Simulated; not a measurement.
Am I, configuration [Hg] 5f7 6p5 7s2 6d1 (not the ground configuration). All-electron calculation, scalar-relativistic Kohn-Sham, LDA (Slater exchange, Perdew-Wang correlation), spin-polarised, spherical densities, point nucleus; open shells are filled with parallel spins first (spin-orbit coupling, left out, can overturn this in heavy ions). Program: a radial shooting solver on a logarithmic mesh with Libxc functionals.

Normalised radial functions P(r) = r R(r), r in bohr:

r	6p up	7s down	5f down
0.001438	0.0044	0.0273	0.0000
0.001702	0.0057	0.0298	0.0000
0.001997	0.0074	0.0322	0.0000
0.002362	0.0096	0.0346	0.0000
0.002794	0.0124	0.0369	0.0000
0.003305	0.0161	0.0388	0.0000
0.00391	0.0208	0.0401	0.0000
0.004588	0.0264	0.0407	0.0000
0.005428	0.0338	0.0403	0.0000
0.006421	0.0429	0.0384	0.0000
0.007595	0.0541	0.0348	0.0001
0.008913	0.0669	0.0295	0.0001
0.01054	0.0824	0.0216	0.0002
0.01247	0.1000	0.0112	0.0003
0.01475	0.1190	-0.0015	0.0006
0.01745	0.1380	-0.0161	0.0011
0.02048	0.1543	-0.0306	0.0019
0.02423	0.1664	-0.0449	0.0033
0.02866	0.1694	-0.0559	0.0058
0.0339	0.1585	-0.0605	0.0099
0.04011	0.1292	-0.0560	0.0168
0.04707	0.0815	-0.0412	0.0272
0.05568	0.0112	-0.0147	0.0440
0.06586	-0.0730	0.0197	0.0692
0.07791	-0.1565	0.0548	0.1055
0.09216	-0.2173	0.0797	0.1547
0.1082	-0.2312	0.0834	0.2142
0.1279	-0.1808	0.0588	0.2870
0.1513	-0.0619	0.0070	0.3628
0.179	0.1001	-0.0567	0.4276
0.2118	0.2515	-0.1061	0.4622
0.2485	0.3243	-0.1148	0.4478
0.294	0.2760	-0.0701	0.3665
0.3478	0.0947	0.0184	0.2111
0.4114	-0.1629	0.1133	-0.0091
0.4866	-0.3917	0.1654	-0.2676
0.5711	-0.4813	0.1426	-0.5130
0.6756	-0.3794	0.0418	-0.7281
0.7991	-0.0938	-0.0991	-0.8668
0.9453	0.2837	-0.2186	-0.9155
1.118	0.6316	-0.2625	-0.8823
1.312	0.8450	-0.2115	-0.7951
1.552	0.9051	-0.0719	-0.6714
1.836	0.8156	0.1182	-0.5381
2.172	0.6350	0.3105	-0.4124
2.549	0.4405	0.4571	-0.3089
3.016	0.2624	0.5474	-0.2208
3.567	0.1352	0.5645	-0.1531
4.22	0.0594	0.5156	-0.1027
4.992	0.0218	0.4198	-0.0661
5.858	0.0069	0.3091	-0.0415
6.929	0.0016	0.1976	-0.0238
8.197	0.0003	0.1095	-0.0126
9.697	0.0000	0.0518	-0.0060
11.47	0.0000	0.0206	-0.0026
13.46	0.0000	0.0071	-0.0010
15.92	0.0000	0.0019	-0.0003
18.84	0.0000	0.0004	-0.0001

6p up: eigenvalue -26.270 eV, 4 radial nodes at r = 0.0570, 0.162, 0.371, 0.835 bohr, <r> = 1.71 bohr, 90 % of the charge inside 2.48 bohr. 7s down: eigenvalue -4.053 eV, 6 radial nodes at r = 0.0145, 0.0600, 0.154, 0.337, 0.711, 1.66 bohr, <r> = 4.04 bohr, 90 % of the charge inside 5.96 bohr. 5f down (empty): eigenvalue -2.251 eV, 1 radial node at r = 0.409 bohr, <r> = 1.38 bohr, 90 % of the charge inside 2.30 bohr.

Run time: the run behind this needed 0.4 s on one thread of Arm Neoverse V2. The host was shared, so the time is rough.
